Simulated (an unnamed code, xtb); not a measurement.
**C4H6BClO: which of two isomers lies lower**

Structure X is `ClC1=CCBOC1`, a singlet and structure Y is `C#CCCOBCl`, a singlet. Both are isolated molecules in the gas phase, relaxed with PBE0-D3(BJ)/def2-SVP, each in the lowest conformer that the search found.

Task: Estimate which is lower in electronic energy at CCSD(T)/def2-SVP + ΔMP2/def2-TZVPP, and by roughly how much.

Result: The CCSD(T)/def2-SVP + ΔMP2/def2-TZVPP calculation puts structure X lower, by 29.5 kJ/mol.

The same difference at several levels:

```tsv
level	geometry	E(Y) − E(X) (kJ/mol)	departure from the last row (kJ/mol)	job, with rough time for the two
GFN2-xTB	GFN2-xTB	+50.9	+21.4	optimisation
HF/STO-3G	GFN2-xTB	+86.6	+57.2	single point, 0.32 s
r2SCAN-D4/def2-SVP	GFN2-xTB	+50.9	+21.5	single point, 3.2 s
PBE0-D3(BJ)/def2-SVP	PBE0-D3(BJ)/def2-SVP	+59.8	+30.3	optimisation, 46 s
HF/def2-SVP	PBE0-D3(BJ)/def2-SVP	+12.1	−17.4	part of the CCSD(T) run
MP2/def2-SVP	PBE0-D3(BJ)/def2-SVP	+16.3	−13.2	part of the CCSD(T) run
CCSD(T)/def2-SVP	PBE0-D3(BJ)/def2-SVP	+22.6	−6.8	single point
CCSD(T)/def2-SVP + ΔMP2/def2-TZVPP	PBE0-D3(BJ)/def2-SVP	+29.5		single point, 47 s
```

As drawn, Y has 1 C≡C, 1 B–Cl in place of 1 C–Cl, 1 C=C, 1 C–B. Structure X has a 6-membered ring, Y no ring.

None of the levels shown reverses the order. The largest departure from CCSD(T)/def2-SVP + ΔMP2/def2-TZVPP is that of HF/STO-3G, 57.2 kJ/mol. The last row adds to CCSD(T) the change of the MP2 difference between the two basis sets, here +6.8 kJ/mol.

With thermal terms from frequencies at re-optimised GFN2-xTB minima (ideal gas, soft modes damped towards free rotors, one conformer each, 298.15 K, 1 atm): the zero-point term adds −5.8 kJ/mol; ΔH is +27.3 and ΔG +19.4 kJ/mol.

The correlated steps freeze 11 core orbitals. Programs: unnamed code, xtb 6.7.1; the last row on 4 threads of Arm Neoverse V2 on a shared host.

Wall-clock times with 13 atoms in the input: unnamed code (10 runs), 0.16 to 23 s each. They ran on 4 threads of Arm Neoverse V2. The times give a sense of scale. The machines were shared, so the times are rough. The unnamed code was a development build.
